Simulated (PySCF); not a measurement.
PySCF was given this input:
```python
from pyscf import gto, scf, dft

mol = gto.M(
    atom='''
C    -0.000000   -0.000000   -0.508461
O     0.000000    0.000000    0.582131
H    -0.000000   -0.000000   -1.606281
''',
    basis='def2-tzvp',
    charge=1,
    spin=0,
    verbose=4,
)

mf = dft.RKS(mol)
mf.xc = 'revpbe'
mf.grids.atom_grid = (99, 590)
mf.grids.prune = None
mf.kernel()
```

### Question
Predict the number of basis functions from REVPBE/def2-TZVP run with PySCF.

### Answer
68

### Question
What is the computed HOMO energy (REVPBE/def2-TZVP)?

### Answer
-21.28 eV

### Question
What is the computed total energy (REVPBE/def2-TZVP)?

### Answer
-113.5685 Eh
